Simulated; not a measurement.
Results of a calculation; reference values are marked as such.
All-electron atom: Fm+ in [Rn] 5f12 7s1. Level of theory: non-relativistic Kohn-Sham, PBEsol, spin-polarised, spherical densities, point nucleus; open shells are filled with parallel spins first (spin-orbit coupling, left out, can overturn this in heavy ions); relativity is left out, which matters for an element this heavy (a radial shooting solver on a logarithmic mesh with Libxc functionals).

Unscreened Slater integrals over Kohn-Sham orbitals (cm^-1). They are taken over the spin-up orbitals.

integral,value
"F0(7s,7s)",47935
"F0(7s,5f)",61589
"G3(7s,5f)",2142.6
"F0(7s,6p)",59224
"G1(7s,6p)",4041.8
"F0(7s,6s)",59922
"G0(7s,6s)",2298.5
"F0(5f,5f)",195990
"F2(5f,5f)",97357
"F4(5f,5f)",63695
"F6(5f,5f)",46835
"F0(5f,6p)",135610
"F2(5f,6p)",52910
"G2(5f,6p)",28423
"G4(5f,6p)",21680
"F0(5f,6s)",148930
"G3(5f,6s)",31961
"F0(6p,6p)",114920
"F2(6p,6p)",62693
"F0(6p,6s)",121680
"G1(6p,6s)",83481
"F0(6s,6s)",130100

Derived for the open shells (J is the average intra-shell exchange parameter used in DFT+U). 5f: F4/F2 = 0.654, F6/F2 = 0.481, J = (286 F2 + 195 F4 + 250 F6)/6435 = 8077 cm^-1.

Run time: the run behind this needed 0.3 s of wall time on one thread (processor not recorded).
